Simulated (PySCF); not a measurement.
C3H2F3, doublet, geometry from GFN2-xTB.

The PySCF input:
```python
from pyscf import gto, scf, dft, solvent

mol = gto.Mole()
mol.atom = '''
    F     2.63744379   -0.20221248    0.17938855
    C     1.42188433    0.31945313    0.00573054
    C     0.31576277   -0.48400084    0.11910835
    C    -0.96948281   -0.05115381   -0.03929533
    F    -2.03351177   -0.83329032    0.07173367
    F    -1.32467946    1.19685039   -0.32267118
    H     1.42728995    1.37272231   -0.21763941
    H     0.45045130   -1.53064156    0.34831875
'''
mol.basis = '6-31g'
mol.spin = 1
mol.verbose = 3
mol.build()

mf = dft.UKS(mol)
mf.xc = 'pbe0'
mf = mf.PCM()
mf.with_solvent.method = 'IEF-PCM'
mf.with_solvent.eps = 1.8819
mf.kernel()
```

Q: What is the computed <S^2> (PBE0/6-31G, IEF-PCM(n-hexane) (PySCF))?

A: 0.785

Q: Predict the number of basis functions from PBE0/6-31G, IEF-PCM(n-hexane).

A: 58

Q: What nuclear repulsion energy does PBE0/6-31G, IEF-PCM(n-hexane) give?

A: 222.8529 Eh

Q: Predict the total energy from PBE0/6-31G, IEF-PCM(n-hexane).

A: -414.4443 Eh

Q: What Mulliken (on the basis functions themselves) charges in atom order does PBE0/6-31G, IEF-PCM(n-hexane) give?

A: F1 -0.31, C2 0.15, C3 -0.26, C4 0.55, F5 -0.29, F6 -0.28, H7 0.21, H8 0.24

These values belong to the state on which the SCF converged, which isn't shown to be the lowest.

Q: Roughly what does it cost on one core?

A: around 28 core-seconds (rough).
